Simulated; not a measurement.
Neutral rutherfordium, 104 electrons, occupied as [Rn] 5f14 6d2.5 7s1.5 (fractional occupations, a model configuration). Method: Dirac Kohn-Sham, PBE, spin-unpolarised, spherical densities, finite nucleus; open shells fill j = l - 1/2 first; Fermi nuclear charge, rms radius 5.95 fm (estimated from 0.836 A^(1/3) + 0.57 fm); computed with a radial shooting solver on a logarithmic mesh with Libxc functionals.

Normalised radial functions P(r) = r R(r) (large component), r in bohr:

```
   r/bohr * 5f5/2 (the largest magnitude, 1.11, reaches the edge; | marks zero)
 0.001266                             *
 0.002045                             *
 0.003332                             *
 0.005385                             *
 0.008702                             *
  0.01406                             *
  0.02273                             *
  0.03673                             |*
  0.05936                             |  *
  0.09669                             |      *
   0.1563                             |             *
   0.2525                             |          *
   0.4081                    *        |
   0.6595  *                          |
    1.066       *                     |
    1.723                    *        |
    2.806                           * |
    4.535                             *
    7.329                             *
    11.84                             *
```

5f5/2: eigenvalue -17.748 eV, 1 radial node at r = 0.341 bohr, <r> = 0.931 bohr, 90 % of the charge inside 1.46 bohr.

Run time: the calculation behind this needed 0.25 s (wall time) on one thread (processor not recorded).
